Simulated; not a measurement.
Species: Db I. Configuration: [Rn] 5f14 6d3 7s2 (the NIST ground configuration).

All-electron calculation, scalar-relativistic Kohn-Sham, PBE, spin-polarised, spherical densities, point nucleus; open shells are filled with parallel spins first (spin-orbit coupling, left out, can overturn this in heavy ions); hard spherical wall at 15 bohr. Program: a radial shooting solver on a logarithmic mesh with Libxc functionals.

Energy parts (eV):
total: -1075384.84
kinetic: 1366804.83
electron-nucleus: -2816398.57
Hartree: 390653.57
exchange-correlation: -16444.66

Orbitals (lengths in bohr, moments of r in powers of bohr; <r^-3> diverges for s and p1/2; r(max) is where P^2 peaks):
orbital  occ.  eigenvalue (eV)    <r^-3>    r(max)
1s up       1        -162376.7         -  0.006166
1s down     1        -162376.7         -  0.006166
2s up       1        -32046.79         -   0.03864
2s down     1        -32046.75         -   0.03864
2p up       3        -24998.55     85550   0.03476
2p down     3        -24998.51     85550   0.03476
3s up       1        -8420.107         -    0.1108
3s down     1        -8420.098         -    0.1108
3p up       3        -6522.521     21900    0.1176
3p down     3        -6522.512     21900    0.1176
3d up       5        -5232.163      2102   0.09690
3d down     5        -5232.138      2102   0.09690
4s up       1        -2308.877         -    0.2457
4s down     1        -2308.844         -    0.2457
4p up       3        -1694.255      6164    0.2703
4p down     3        -1694.225      6164    0.2703
4d up       5        -1202.431     552.5    0.2728
4d down     5        -1202.395     552.5    0.2728
4f up       7        -721.4978     128.8    0.2316
4f down     7        -721.4653     128.8    0.2316
5s up       1        -553.3975         -    0.4951
5s down     1        -553.3166         -    0.4951
5p up       3        -353.6638      1660    0.5605
5p down     3        -353.5998      1660    0.5605
5d up       5        -180.9079     127.2    0.6209
5d down     5        -180.8486     127.2    0.6210
5f up       7         -23.2981     17.92    0.7220
5f down     7         -23.0348     18.08    0.7216
6s up       1         -84.3473         -     1.020
6s down     1         -83.8563         -     1.018
6p up       3         -37.1194     262.3     1.252
6p down     3         -36.0575     268.6     1.246
6d up       3          -3.4318     7.273     1.842
6d down     0          -1.9323     6.959     1.829
6f up       0           2.2269  0.004437     9.796
6f down     0           2.4138  0.003235     9.997
7s up       1          -6.9124         -     2.614
7s down     1          -5.5185         -     2.655
7p up       0          -1.3969     14.44     3.990
7p down     0          -0.7341     10.30     4.365
7d up       0           1.1858    0.4724     8.800
7d down     0           1.4414    0.5868     9.192

The highest occupied level is 6d up at -3.432 eV. Summed over all electrons, <r^2> = 86.63 bohr^2, which gives a Langevin (diamagnetic) susceptibility term of -68.6 x 10^-6 cm^3/mol. The pressure on the wall is 0.0000246 GPa. The density falls to 0.001 e/bohr^3 at r = 4.88 bohr. Spin moment in Bohr magnetons: 3.

Cost: the run behind this took 0.59 s of wall time on one thread (processor not recorded).
